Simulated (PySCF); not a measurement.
C3H10OSi2, SMILES CC(=O)[SiH2]C[SiH3]. Heavy atoms are numbered as in [CH3:1][C:2](=[O:3])[SiH2:4][CH2:5][SiH3:6]. Hydrogens are named by the atom that carries them.

Coordinates come from a PBE0-D3(BJ)/def2-SVP optimisation. This is a generated structure with no PubChem entry under its InChIKey; it may be hypothetical. One conformer was computed; it need not be the lowest.

The numbers are results of PBE/def2-TZVP (PySCF), not measurements.

ESP charges are fitted to the potential on shells at 1.4 to 2.0 van der Waals radii. Atomic charges (e), one atom of each kind:

```
atom        ESP fit  Mulliken  meta-Löwdin  Löwdin
----------  -------  --------  -----------  ------
C1 (CH3)      -0.64     -0.32        -0.39   -0.30
C2             0.60      0.13         0.19   -0.45
O3            -0.46     -0.24        -0.37    0.16
Si4 (SiH2)     0.07      0.11         0.50    0.29
C5 (CH2)      -0.20     -0.38        -0.67   -0.52
Si6 (SiH3)     0.21      0.12         0.44    0.21
H on C1        0.18      0.13         0.13    0.13
H on Si4      -0.05     -0.01        -0.08   -0.01
H on C5        0.10      0.13         0.15    0.16
H on Si6      -0.06     -0.02        -0.08   -0.03
```

Question: Give the Mayer and Wiberg (Löwdin basis) orders of the bonds. (Estimate from the structure and the level; the computed values follow.)

Answer: 
```csv
bond,Mayer,Wiberg
C1–C2,0.94,1.33
C2–O3,2.04,2.67
C2–Si4,0.93,0.99
Si4–C5,1.02,1.20
C5–Si6,1.01,1.24
```
